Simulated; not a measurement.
Values are calculated unless marked as measured or tabulated.
No I, 102 electrons, occupied as [Rn] 5f14 7s1 6d1 (not the ground configuration). Level of theory: non-relativistic Kohn-Sham, PBE, spin-polarised, spherical densities, point nucleus; open shells are filled with parallel spins first (spin-orbit coupling, left out, can overturn this in heavy ions); relativity is left out, which matters for an element this heavy (a radial shooting solver on a logarithmic mesh with Libxc functionals).

X-ray form factor f0, the Fourier transform of the density (f0(0) = 102):

sin(theta)/lambda (1/angstrom)  f0 (electrons)
0.05                                   100.390
0.1                                     96.728
0.15                                    92.263
0.2                                     87.385
0.25                                    82.365
0.3                                     77.471
0.4                                     68.653
0.5                                     61.280
0.6                                     55.117
0.8                                     45.572
1                                       38.827
1.25                                    32.726
1.5                                     27.763
2                                       19.777

Cost: the run behind this needed 0.27 s on one thread (processor not recorded).
